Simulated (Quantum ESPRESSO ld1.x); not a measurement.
Cf LXXXII, configuration [Ne] 3s2 3p5.

All-electron calculation, scalar-relativistic Kohn-Sham, revPBE, spin-unpolarised, spherical densities, point nucleus. Program: ld1.x of Quantum ESPRESSO 7.5.

Energy parts (hartree):
part                      energy
total                 -24311.838
kinetic                31122.958
electron-nucleus      -57170.590
Hartree                 1988.062
exchange-correlation    -252.268

Orbitals (lengths in bohr, moments of r in powers of bohr; r(max) is where P^2 peaks; r(90%) holds 90 % of the orbital's charge):
orbital,occ.,eigenvalue (hartree),r(max),r(90%)
1s,2,-5270.62,0.007182,0.0231
2s,2,-1227.13,0.04345,0.0806
2p,6,-1045.18,0.03786,0.0798
3s,2,-484.218,0.1198,0.186
3p,5,-432.356,0.1226,0.193
3d,0,-399.672,0.09867,0.177
4s,0,-253.987,0.2420,0.339

The highest occupied level is 3p at -11765.0 eV. The density falls to 0.001 e/bohr^3 at r = 0.43 bohr. Summed over all electrons, <r^2> = 0.1592 bohr^2, which gives a Langevin (diamagnetic) susceptibility term of -0.126 x 10^-6 cm^3/mol.

Run on one thread of a shared host, so times are rough (Intel(R) Xeon(R) Processor @ 2.60GHz): 0.71 s of CPU time, 0.97 s wall, 41 iterations on 2149 mesh points.
